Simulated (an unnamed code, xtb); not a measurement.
One start, two levels: [AlF4]− (intended: SMILES [F][Al-]([F])([F])[F]), every atom displaced at random, sigma 0.30 A.

```xyz
5

Al     0.0168     0.0251    -0.0028
F     -0.1988     0.7953    -1.2338
F     -0.1657     0.7653     0.9835
F     -1.0675    -0.5122     0.1296
F      1.4150    -1.0735     0.1235
```
Charge -1, spin multiplicity 1.

With GFN2-xTB (xtb) the first stationary point (minimum) lies 410.0 kcal/mol below the start; the intended bonds are there; point group Td.

Problem. What does PBE0/def2-TZVPD, restricted in the unnamed code give from the same start?

Solution. The same connectivity: the first stationary point (minimum) lies 370.1 kcal/mol below the start; the intended bonds are there; point group Td.
Distances (Å): Al1–F2 1.689, Al1–F3 1.689, Al1–F4 1.689, Al1–F5 1.689; angles (°): F2–Al1–F3 109.5, F2–Al1–F4 109.5, F2–Al1–F5 109.5, F3–Al1–F4 109.5, F3–Al1–F5 109.5, F4–Al1–F5 109.5.  Bonds are judged by distance (1.2 times the sum of covalent radii, 1.32 for bridging hydrogen, 1.5 where pieces are held stiffly; atoms across a flat four-ring of two O, N, S or halogen bridges, and doubly bridged s-block atoms, are not joined).
